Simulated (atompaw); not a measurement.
## Cm: variants of one PAW (atompaw) potential

Base potential:

Cm (Z = 96), PAW, made with atompaw 4.2.0.5 (LDA (PW92), scalar-relativistic). Core [Xe] 4f14 5d10, reference 5f7 6s2 6p6 6d1 7s0 7p0 (charge +2). Waves: 6s (bound): rc 2.20 bohr; 7s (bound, empty): rc 2.30 bohr; 6p (bound): rc 2.85 bohr; 7p (bound, empty): rc 3.00 bohr; 6d (bound): rc 2.10 bohr; 6d channel at 2.5 Ry: rc 3.00 bohr; 5f (bound): rc 1.30 bohr; 5f channel at -1 Ry: rc 1.30 bohr. Local part: troulliermartins scheme with l = 4 at -0.5 Ry, radius 2.75 bohr. Core correction: smooth core density matched at 1.65 bohr. Augmentation charge: sinc compensation charge, radius 2.50 bohr; PAW radius 3.00 bohr; waves and projectors: custom rrkj vanderbiltortho.

Cutoffs, loose and tight: the cutoffs (Ry, on a coarse ladder) from which the occupation-weighted sum of valence levels, in a spherical-Bessel basis at the reference potential, stays within 10 and 1 mRy of its value at 400 Ry. They see the waves, projectors and local potential, not the compensation charge or the core. A dash means not determined.

```tsv
change	outcome	cutoff, loose	cutoff, tight	bound ghosts
base	generated	110 Ry	180 Ry	none
augmentation sinc compensation charge, radius 2.50 bohr; PAW radius 3.00 bohr; waves and projectors: modrrkj vanderbiltortho	failed: atompaw: The overlap operator has at least one negative eigenvalue!	–	–	–
wave 5f channel at -1 Ry: rc 1.30 bohr becomes 5f channel at -1 Ry: rc 2.58 bohr	generated	110 Ry	180 Ry	none
wave 6d channel at 2.5 Ry: rc 3.00 bohr becomes 6d channel at -0.96 Ry: rc 3.00 bohr	failed: atompaw: The overlap operator has at least one negative eigenvalue!	–	–	–
augmentation sinc compensation charge, radius 2.82 bohr; PAW radius 3.00 bohr; waves and projectors: custom rrkj vanderbiltortho	generated	110 Ry	180 Ry	none
core correction smooth core density matched at 1.86 bohr	generated	110 Ry	180 Ry	none
functional PBE	generated	110 Ry	180 Ry	none
wave 7p (bound): rc 3.00 bohr becomes 7p (bound): rc 1.92 bohr	generated	110 Ry	180 Ry	none
local potential troulliermartins scheme with l = 4 at -0.5 Ry, radius 2.32 bohr	failed: atompaw: The overlap operator has at least one negative eigenvalue!	–	–	–
core [Rn], valence charge 10; reference 5f7 6d1 7s1.5 7p0.5; waves now 7s (bound): rc 3.00 bohr; 7s channel at 2.45 Ry: rc 3.00 bohr; 7p (bound): rc 3.00 bohr; 7p channel at 0.65 Ry: rc 3.00 bohr; 6d (bound): rc 3.00 bohr; 6d channel at 0.1 Ry: rc 3.00 bohr; 5f (bound): rc 1.05 bohr; 5f channel at 0.9 Ry: rc 1.05 bohr; local potential troulliermartins scheme with l = 4 at -0.5 Ry, radius 2.45 bohr; core correction smooth core density matched at 3.00 bohr; augmentation sinc compensation charge, radius 2.90 bohr; PAW radius 3.00 bohr; waves and projectors: custom rrkj vanderbiltortho	failed: atompaw: The overlap operator has at least one negative eigenvalue!	–	–	–
all radii scaled by about 0.89 (s 1.96, p 2.54, d 1.86, f 1.16 bohr); local potential troulliermartins scheme with l = 4 at -0.5 Ry, radius 2.44 bohr; augmentation sinc compensation charge, radius 2.22 bohr; PAW radius 2.66 bohr; waves and projectors: custom rrkj vanderbiltortho; core correction smooth core density matched at 1.46 bohr	generated	140 Ry	230 Ry	none
```

Timing: 11 timed runs behind this (4 unconverged or failed) lasted 9.1 to 12 s of wall time each (median 9.3 s), on one thread (processor not recorded).
